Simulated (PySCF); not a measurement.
## Tb(III) with different ligands

Computed with PySCF 2.14.0, PBE0, def2-SVP on the ligands, density fitting, scalar-relativistic core potentials, no spin-orbit coupling, vacuum. The metal has lcecp-1-SVP with ECP54. Each complex is relaxed within the symmetry of a template of the same shape. Distances are means of the shortest metal–ligand contacts, charges and spins Mulliken's; removal energies are rigid, with the ligand's formal charge and no counterpoise, so too large; for an anion taken off a cation in vacuum most of it is the attraction of opposite charges, and multiply charged cations can part far more cheaply with an electron moved from ligand to metal. lcecp potentials hold a fixed number of 4f electrons in the core, out of states, spins and gaps. Ligands: NC cyanide bound by N.

```json
{"complex": "Tb(SH)3", "point group": "C3, nearly C3h", "M–first ligand (Å)": "2.589", "charge on M (e)": "0.84", "dipole (D)": "0.33", "removal of one first-named ligand (eV)": "9.12", "strongest infrared band, degenerate modes summed (cm⁻¹)": "314", "unstable modes (below −25 cm⁻¹)": "0"}
{"complex": "Tb(OH)3", "point group": "nearly D3h", "M–first ligand (Å)": "2.059", "charge on M (e)": "1.09", "dipole (D)": "0.05", "removal of one first-named ligand (eV)": "11.19", "strongest infrared band, degenerate modes summed (cm⁻¹)": "374", "unstable modes (below −25 cm⁻¹)": "0"}
{"complex": "Tb(CN)3", "point group": "D3h", "M–first ligand (Å)": "2.358", "charge on M (e)": "1.42", "dipole (D)": "0.00", "removal of one first-named ligand (eV)": "8.89", "strongest infrared band, degenerate modes summed (cm⁻¹)": "370", "unstable modes (below −25 cm⁻¹)": "0 (lowest -15 cm⁻¹, within noise)"}
{"complex": "Tb(NH2)3", "point group": "nearly C3v", "M–first ligand (Å)": "2.186", "charge on M (e)": "0.92", "dipole (D)": "0.22", "removal of one first-named ligand (eV)": "10.61", "strongest infrared band, degenerate modes summed (cm⁻¹)": "–", "unstable modes (below −25 cm⁻¹)": "not given"}
{"complex": "Tb(NC)3", "point group": "D3h", "M–first ligand (Å)": "2.210", "charge on M (e)": "1.39", "dipole (D)": "0.00", "removal of one first-named ligand (eV)": "8.98", "strongest infrared band, degenerate modes summed (cm⁻¹)": "2131", "unstable modes (below −25 cm⁻¹)": "0 (lowest -9 cm⁻¹, within noise)"}
```

Task: What does the calculation give for Tb(CH3)3?

Result: point group: C3, M–first ligand (Å): 2.374, charge on M (e): 1.10, dipole (D): 4.37, removal of one first-named ligand (eV): 9.44, strongest infrared band, degenerate modes summed (cm⁻¹): 404, unstable modes (below −25 cm⁻¹): 0.
```xyz
13

Tb    0.0000    0.0000   -0.8203
C     2.2132    0.0002    0.0391
H     2.9974    0.3107   -0.6797
H     2.2906    0.6995    0.8945
H     2.5122   -0.9956    0.4195
C    -1.1068    1.9166    0.0391
H    -1.7678    2.4404   -0.6797
H    -1.7511    1.6340    0.8945
H    -0.3939    2.6734    0.4195
C    -1.1064   -1.9168    0.0391
H    -1.2296   -2.7512   -0.6797
H    -0.5396   -2.3335    0.8945
H    -2.1183   -1.6778    0.4195
```

Members with unstable modes aren't minima as they stand: saddle points kept by symmetry or, where the modes are soft, flat surfaces and noise. Moved off a saddle point of the template and relaxed again: Tb(SH)3, Tb(CH3)3, Tb(NH2)3. One start shape was tried for each, so a minimum needn't be the lowest isomer.

Timing: 23 timed runs behind this (inputs of 7 to 13 atoms) took 0.7 s to 2.9 min of wall time each (median 23 s), on 2 threads of various Arm Neoverse and Intel Xeon processors. The hosts were shared with other jobs.
